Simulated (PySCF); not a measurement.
**Finite-field polarisability of F⁺ (fluorine, charge +1)**

[He] 2s2 2p4, high-spin 3P determinant. Computed with PySCF 2.14 in dyall-av3z (15s9p3d2f, 71 functions), with the spin-free X2C one-electron Hamiltonian (Gaussian nucleus). Frozen: 1s2. Energy changes in a uniform field (μhartree):

```
axis  F (au)        HF       MP2      CCSD   CCSD(T)
   x   0.011  -107.764  -109.705  -109.611  -109.913
   x   0.022  -431.094  -438.872  -438.494  -439.705
   y   0.011   -94.436   -98.754   -99.316   -99.776
   y   0.022  -377.861  -395.154  -397.411  -399.253
```

By symmetry the remaining axis equals x.

Question: Derive α along x at CCSD(T) from the two fields.

Answer: With ΔE = −αF²/2 − γF⁴/24, α = −(16 ΔE(F) − ΔE(2F))/(6F²) = 1.817 bohr³.

Question: And the mean polarisability at each level?

Answer: The components xx, yy, zz at CCSD(T) are 1.817, 1.649, 1.817, the third axis being equal by symmetry to one of the two computed. Means: HF 1.708, MP2 1.753, CCSD 1.755, CCSD(T) 1.761 bohr³.
